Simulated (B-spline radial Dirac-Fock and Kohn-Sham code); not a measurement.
## Total and shell-resolved photoionisation of Fm³⁺

System: Fm³⁺, configuration [Rn] 5f10 7p1 (not the ground configuration).

Input of the calculation (task.json; shells as n, l, electrons):

```json
{"items": [{
  "Z": 100,
  "q": 3,
  "cfg": [[1, 0, 2], [2, 0, 2], [2, 1, 6], [3, 0, 2], [3, 1, 6], [3, 2, 10], [4, 0, 2], [4, 1, 6], [4, 2, 10], [4, 3, 14], [5, 0, 2], [5, 1, 6], [5, 2, 10], [5, 3, 10], [6, 0, 2], [6, 1, 6], [7, 1, 1]],
  "A": 257,
  "rrms": 5.8852,
  "do": ["binding", "quiet", "photo", "scan"],
  "hv": [71.5, 100, 108.0, 119.0, 1486.9, 1860.0, 5414.7, 6000, 10600.0, 12000, 15000, 33900.0, 40000, 52500.0, 52700.0, 59318.2]
}]}
```

Launch: `python xray_run.py task.json out`

These are calculated numbers from a radial finite-basis atomic code; the model is independent-particle photoionisation in a Dirac-Hartree-Slater potential with a Latter tail, all multipoles, thresholds from Dirac-Fock ΔSCF.

Computed thresholds (eV): K 141966.8, L1 27632.7, L2 26689.2, L3 20914.7, M1 7263.8, M2 6834.1, M3 5464.1, M4 4803.4, M5 4543.1, N1 2007.5, N2 1808.1, N3 1433.0, N4 1120.2, N5 1053.6, N6 639.9, N7 622.0, O1 505.4, O2 421.5, O3 325.9, O4 200.8, O5 186.4, O6 49.97, O7 47.73, P1 107.0, P2 78.58, P3 61.01, Q2 23.45, Q3 21.14.

```tsv
photon energy (eV)	total (b)	K (%)	L (%)	M (%)	N (%)	O (%)	P (%)	Q (%)
71.5	2.043e+07	–	–	–	–	95.2	4.6	0.2
100	1.895e+07	–	–	–	–	94.6	5.3	0.1
108	1.646e+07	–	–	–	–	94.9	5.0	0.1
119	1.300e+07	–	–	–	–	94.2	5.7	0.1
1486.9	1.873e+06	–	–	–	86.2	13.1	0.6	0.0
1860	1.201e+06	–	–	–	85.6	13.7	0.7	0.0
5414.7	337600	–	–	67.8	26.4	5.4	0.4	0.0
6000	305800	–	–	72.2	22.7	4.8	0.4	0.0
10600	81460	–	–	74.2	20.5	4.7	0.5	0.0
12000	59560	–	–	74.1	20.5	4.8	0.5	0.0
15000	33790	–	–	74.0	20.5	4.9	0.6	0.0
33900	15580	–	73.6	19.4	5.4	1.4	0.2	0.0
40000	10230	–	74.0	19.2	5.3	1.4	0.2	0.0
52500	5066	–	74.3	18.9	5.2	1.4	0.2	0.0
52700	5016	–	74.3	18.9	5.2	1.4	0.2	0.0
59318.2	3683	–	74.4	18.8	5.2	1.4	0.2	0.0
```
